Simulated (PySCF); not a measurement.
Geometry (Å), X unknown:
| atom | x | y | z |
| --- | --- | --- | --- |
| X1 | 0.01 | 0.00 | -1.72 |
| P2 | -0.01 | 0.00 | 0.73 |
| C3 | 1.26 | -1.06 | 1.52 |
| C4 | 0.26 | 1.63 | 1.53 |
| C5 | -1.57 | -0.58 | 1.50 |
| H6 | 1.19 | -1.03 | 2.62 |
| H7 | 2.26 | -0.71 | 1.21 |
| H8 | 1.14 | -2.09 | 1.17 |
| H9 | 1.22 | 2.04 | 1.20 |
| H10 | -0.53 | 2.32 | 1.21 |
| H11 | 0.25 | 1.55 | 2.63 |
| H12 | -2.39 | 0.07 | 1.18 |
| H13 | -1.78 | -1.60 | 1.15 |
| H14 | -1.50 | -0.58 | 2.60 |
| Si15 | 0.03 | 0.01 | -4.15 |
| H16 | 1.34 | 0.44 | -4.76 |
| H17 | -0.98 | 0.94 | -4.77 |
| H18 | -0.26 | -1.32 | -4.78 |

Total charge 0, multiplicity 1, PBE0-D3(BJ)/def2-SVP geometry.

GIAO shieldings of the other atoms, PBE0, x2c-TZVPall-2c with free s on X and pcSseg-1 elsewhere, two-component X2C with screened spin–orbit coupling, gas phase (PySCF).

```
                          atoms  spin-free (ppm)  with spin–orbit (ppm)
                       C3/C4/C5            168.9                  169.8
H6/H7/H8/H9/H10/H11/H12/H13/H14            30.08                  30.07
                    H16/H17/H18            28.49                  28.27
```

The difference holds spin–orbit coupling.

Q: What is X, and roughly what is its own shielding with spin–orbit coupling?

A: X is silver (Ag); σ = 3976 ppm at X1. The compound is Ag(PMe3)(SiH3) (SMILES C[P](C)(C)->[Ag][SiH3]).

Of two timed runs behind this (inputs of 18 atoms), the shorter needed 2.1 min of wall time and the longer 6.2 min, on one thread of Intel Xeon Platinum 8259CL. The hosts were shared, so the times are rough.
